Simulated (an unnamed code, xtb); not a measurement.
**C4H8BFSi: which of two isomers lies lower**

Structure X is `FC1=CC[SiH2]CB1`, a singlet and structure Y is `CC#CB(F)C[SiH3]`, a singlet. Both are isolated molecules in the gas phase, relaxed with PBE0-D3(BJ)/def2-SVP; the shapes shown needn't be the lowest conformers.

X (Å):

```json
{"atom": "C", "x (Å)": "1.1107", "y (Å)": "1.0209", "z (Å)": "1.5554"}
{"atom": "C", "x (Å)": "-0.1175", "y (Å)": "1.5151", "z (Å)": "1.2867"}
{"atom": "C", "x (Å)": "-1.3378", "y (Å)": "0.7021", "z (Å)": "0.9875"}
{"atom": "C", "x (Å)": "0.4711", "y (Å)": "-1.6008", "z (Å)": "1.4171"}
{"atom": "B", "x (Å)": "1.5447", "y (Å)": "-0.4689", "z (Å)": "1.4840"}
{"atom": "F", "x (Å)": "2.0819", "y (Å)": "1.9187", "z (Å)": "1.8193"}
{"atom": "Si", "x (Å)": "-0.9072", "y (Å)": "-1.0024", "z (Å)": "0.2846"}
{"atom": "H", "x (Å)": "-0.2146", "y (Å)": "2.6090", "z (Å)": "1.2875"}
{"atom": "H", "x (Å)": "-2.0033", "y (Å)": "1.2552", "z (Å)": "0.3056"}
{"atom": "H", "x (Å)": "-1.9279", "y (Å)": "0.5517", "z (Å)": "1.9124"}
{"atom": "H", "x (Å)": "-0.4278", "y (Å)": "-0.8594", "z (Å)": "-1.1253"}
{"atom": "H", "x (Å)": "-2.1062", "y (Å)": "-1.8982", "z (Å)": "0.2904"}
{"atom": "H", "x (Å)": "0.8733", "y (Å)": "-2.5948", "z (Å)": "1.1779"}
{"atom": "H", "x (Å)": "-0.0206", "y (Å)": "-1.6591", "z (Å)": "2.4087"}
{"atom": "H", "x (Å)": "2.7311", "y (Å)": "-0.7004", "z (Å)": "1.4344"}
```

Y (Å):

```yaml
atoms:
  - { symbol: C, position_ang: [0.4215, -4.3193, -0.0523] }
  - { symbol: C, position_ang: [0.3968, -2.9029, -0.3588] }
  - { symbol: C, position_ang: [0.3641, -1.7129, -0.6248] }
  - { symbol: C, position_ang: [1.3215, 0.7784, -0.1819] }
  - { symbol: B, position_ang: [0.3630, -0.2113, -0.9049] }
  - { symbol: F, position_ang: [-0.5369, 0.2696, -1.7665] }
  - { symbol: Si, position_ang: [0.6769, 1.1670, 1.5539] }
  - { symbol: H, position_ang: [-0.5606, -4.6539, 0.3172] }
  - { symbol: H, position_ang: [0.6543, -4.9070, -0.9542] }
  - { symbol: H, position_ang: [1.1755, -4.5547, 0.7145] }
  - { symbol: H, position_ang: [1.4131, 1.7301, -0.7293] }
  - { symbol: H, position_ang: [2.3202, 0.3356, -0.0367] }
  - { symbol: H, position_ang: [-0.7140, 1.7099, 1.4886] }
  - { symbol: H, position_ang: [1.5532, 2.1852, 2.2107] }
  - { symbol: H, position_ang: [0.6686, -0.0689, 2.3924] }
```

Task: Estimate E(Y) − E(X) at the level CCSD(T)/def2-SVP + ΔMP2/def2-TZVPP.

Result: Calculated at CCSD(T)/def2-SVP + ΔMP2/def2-TZVPP: E(Y) − E(X) = −24.0 kcal/mol, so structure Y lies lower.

The same difference at several levels:

| level | geometry | E(Y) − E(X) (kcal/mol) | departure from the last row (kcal/mol) | job, with rough time for the two |
| --- | --- | --- | --- | --- |
| GFN2-xTB | GFN2-xTB | −15.0 | +9.0 | optimisation |
| HF/STO-3G | GFN2-xTB | −7.3 | +16.7 | single point, 0.32 s |
| r2SCAN-D4/def2-SVP | GFN2-xTB | −20.5 | +3.5 | single point, 3.4 s |
| PBE0-D3(BJ)/def2-SVP | PBE0-D3(BJ)/def2-SVP | −17.0 | +7.0 | optimisation, 48 s |
| HF/def2-SVP | PBE0-D3(BJ)/def2-SVP | −29.2 | −5.2 | part of the CCSD(T) run |
| MP2/def2-SVP | PBE0-D3(BJ)/def2-SVP | −29.1 | −5.1 | part of the CCSD(T) run |
| CCSD(T)/def2-SVP | PBE0-D3(BJ)/def2-SVP | −26.4 | −2.4 | single point |
| CCSD(T)/def2-SVP + ΔMP2/def2-TZVPP | PBE0-D3(BJ)/def2-SVP | −24.0 |  | single point, 63 s |

As drawn, Y has 1 C≡C, 1 B–F, 1 Si–H in place of 1 C–F, 1 C=C, 1 C–Si, 1 B–H. Structure X has a 6-membered ring, Y no ring.

The levels shown agree on the order. The largest departure from CCSD(T)/def2-SVP + ΔMP2/def2-TZVPP is that of HF/STO-3G, 16.7 kcal/mol. The last row adds to CCSD(T) the change of the MP2 difference between the two basis sets, here +2.4 kcal/mol.

With thermal terms from frequencies at re-optimised GFN2-xTB minima (ideal gas, soft modes damped towards free rotors, one conformer each, 298.15 K, 1 atm): the zero-point term adds −1.9 kcal/mol; ΔH is −24.4 and ΔG −28.6 kcal/mol.

The correlated steps freeze 11 core orbitals. Programs: unnamed code, xtb 6.7.1; the last row on 4 threads of Arm Neoverse V2 on a shared host.
